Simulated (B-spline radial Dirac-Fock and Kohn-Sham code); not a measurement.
# Compton profile of Po⁴⁹⁺

System: polonium as Po⁴⁹⁺, configuration [Ar] 3d10 4s2 4p5.

The computed values come from a B-spline atomic structure program: the impulse approximation on configuration-average Dirac-Fock orbitals. pz is in atomic units of momentum; subshell profiles are per electron, for a selection of subshells; open shells are spread over both j values by their weights.

| pz | J total | J 1s1/2 | J 3d3/2 | J 3d5/2 | J 4p3/2 |
| --- | --- | --- | --- | --- | --- |
| 2.9 | 1.253 | 0.00850 | 0.0267 | 0.0274 | 0.0686 |
| 4.3 | 1.095 | 0.00847 | 0.0266 | 0.0273 | 0.0534 |
| 6.2 | 0.8808 | 0.00841 | 0.0264 | 0.0271 | 0.0275 |
| 9 | 0.6718 | 0.00829 | 0.0251 | 0.0256 | 0.00899 |
| 13 | 0.4772 | 0.00804 | 0.0203 | 0.0204 | 0.00732 |
| 19 | 0.2579 | 0.00754 | 0.0109 | 0.0106 | 0.00215 |
| 28 | 0.1142 | 0.00659 | 0.00306 | 0.00278 | 0.000553 |
| 41 | 0.04466 | 0.00508 | 0.000444 | 0.000369 | 0.000373 |
| 59 | 0.01647 | 0.00326 | 4.23e-05 | 3.13e-05 | 9.71e-05 |
| 86 | 0.005529 | 0.00157 | 2.67e-06 | 1.65e-06 | 1.32e-05 |
| 120 | 0.001927 | 0.000646 | < 1e-6 | < 1e-6 | 1.73e-06 |

Q: What is the peak value J(0), and which subshell contributes most to it?

A: J(0) = 1.410. The 4p3/2 subshell gives the largest part, 18 %.

Mean momentum ⟨p⟩ by subshell (a.u.): 1s1/2 94.3, 2s1/2 33.7, 2p1/2 44.0, 2p3/2 37.2, 3s1/2 17.3, 3p1/2 20.5, 3p3/2 18.5, 3d3/2 22.2, 3d5/2 21.5, 4s1/2 10.6, 4p1/2 11.9, 4p3/2 11.2.
